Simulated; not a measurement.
The lawrencium ion Lr40+, configuration [Kr] 4d10 4f14 5s2 5p1 (the NIST ground configuration). Calculated with a radial shooting solver on a logarithmic mesh with Libxc functionals: scalar-relativistic Kohn-Sham, PBE, spin-polarised, spherical densities, point nucleus; open shells are filled with parallel spins first (spin-orbit coupling, left out, can overturn this in heavy ions).

Local quantities along the radius. ELF = 1/(1 + alpha^2) is the electron localisation function; alpha = (tau - tau_W)/tau_unif compares the Pauli kinetic energy density with that of the uniform gas (summed over spins). tau is taken from the large components.

```
   r/bohr * ELF (the largest magnitude, 1, reaches the edge; | marks zero)
0.0006368 |                                                      *
0.0008225 |                                                      *
 0.001071 |                                                      *
 0.001384 |                                                      *
 0.001802 |                                                      *
 0.002327 |                                                      *
  0.00303 |                                                      *
 0.003914 |                                                      *
 0.005097 |                                                     *
 0.006584 |                                                   *
 0.008573 |                                            *
  0.01107 |                              *
  0.01442 |                  *
  0.01878 |                    *
  0.02426 |                               *
  0.03158 |                                        *
   0.0408 |                                      *
  0.05312 |                        *
  0.06862 |                   *
  0.08936 |                                *
   0.1154 |                                     *
   0.1503 |                      *
   0.1942 |                    *
   0.2528 |                                    *
   0.3266 |                                    *
   0.4252 |                       *
   0.5537 |               *
   0.7153 |               *
   0.9314 |   *
    1.203 *
```

On this mesh the ELF has minima near r = 0.016, 0.060, 0.17 bohr, which separate the shells, and maxima near 0.036 (0.75), 0.10 (0.69), 0.29 (0.71), 0.63 (0.31).

Run time: the run behind this took 0.27 s of wall time on one thread of Arm Neoverse V2. The host was shared, so the time is rough.
